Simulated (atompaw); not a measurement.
Scattering properties, PAW (atompaw) potential for Hg

| Item | Value |
| --- | --- |
| Element | Hg (Z = 80) |
| Generator | atompaw 4.2.0.5 |
| Type | PAW |
| Functional | PBE |
| Relativity | scalar-relativistic |
| Frozen core | [Kr] 4d10 4f14 |
| Valence charge | 20 |
| Reference configuration | 5s2 5p6 5d10 6s2 6p0 |
| Partial waves | 5s (bound): rc 1.25 bohr; 6s (bound): rc 1.95 bohr; 5p (bound): rc 1.30 bohr; 6p (bound, empty): rc 1.95 bohr; 5d (bound): rc 1.50 bohr; 5d channel at 0.75 Ry: rc 1.50 bohr |
| Local potential | ultrasoft scheme with l = 3 at 1 Ry, radius 1.50 bohr |
| Core correction | smooth core density matched at 1.20 bohr |
| Augmentation charge | besselshape compensation charge, radius 1.60 bohr; PAW radius 1.95 bohr; waves and projectors: custom polynom2 7 10 vanderbiltortho |

The phase is arctan(r·u′/u) with u = r·R(r), unwrapped; energies in Ry, scanned from -11 to 5 Ry. A pole is an energy at which the radial function vanishes at the test radius. The pseudo phase is shifted by a multiple of π to meet the all-electron one at the reference energy, and phase errors are pseudo minus all-electron; the curves can meet again beyond the range given. Levels narrower than the energy grid can be missing from the lists of poles.

| channel | radius (bohr) | reference energy (Ry) | poles, all-electron | poles, pseudo | unbroken range about the reference energy with phases within 0.05 rad | phase error 1 Ry above the reference energy (rad) |
| --- | --- | --- | --- | --- | --- | --- |
| s | 1.96 | -0.50 | -8.59 | -8.59, 3.75 | below 2.1 | -0.023 |
| p | 1.96 | -0.08 | -4.59 | -4.60, -0.65 | -0.6 to 1.0 | +0.035 |
| d | 1.96 | -0.72 | 0.44 | 0.44 | the whole range | +0.000 |

Note: ghost state, extra bound levels that the all-electron valence spectrum of the same l lacks: p at -9.3 eV. A true bound ghost makes a file unfit for plane-wave use.

Phases in the s channel:

| E (Ry) | all-electron | pseudo |
| --- | --- | --- |
| -11.00 | 1.391 | 1.388 |
| -10.52 | 1.382 | 1.379 |
| -10.04 | 1.370 | 1.367 |
| -9.56 | 1.348 | 1.345 |
| -9.08 | 1.274 | 1.270 |
| -8.60 | -1.565 | -1.565 |
| -8.12 | -1.715 | -1.718 |
| -7.64 | -1.745 | -1.748 |
| -7.16 | -1.762 | -1.765 |
| -6.68 | -1.777 | -1.780 |
| -6.20 | -1.790 | -1.794 |
| -5.72 | -1.805 | -1.808 |
| -5.24 | -1.820 | -1.825 |
| -4.76 | -1.838 | -1.843 |
| -4.28 | -1.859 | -1.864 |
| -3.80 | -1.885 | -1.889 |
| -3.32 | -1.916 | -1.921 |
| -2.84 | -1.956 | -1.961 |
| -2.36 | -2.009 | -2.014 |
| -1.88 | -2.084 | -2.089 |
| -1.40 | -2.197 | -2.200 |
| -0.92 | -2.377 | -2.379 |
| -0.44 | -2.688 | -2.688 |
| 0.04 | -3.180 | -3.187 |
| 0.52 | -3.710 | -3.733 |
| 1.00 | -4.069 | -4.104 |
| 1.48 | -4.279 | -4.320 |
| 1.96 | -4.406 | -4.454 |
| 2.44 | -4.491 | -4.545 |
| 2.92 | -4.550 | -4.614 |
| 3.40 | -4.595 | -4.673 |
| 3.88 | -4.630 | -4.727 |
| 4.36 | -4.659 | -4.785 |
| 4.84 | -4.684 | -4.857 |

Cost: the atompaw run behind this needed 13 s of wall time on one thread (processor not recorded).
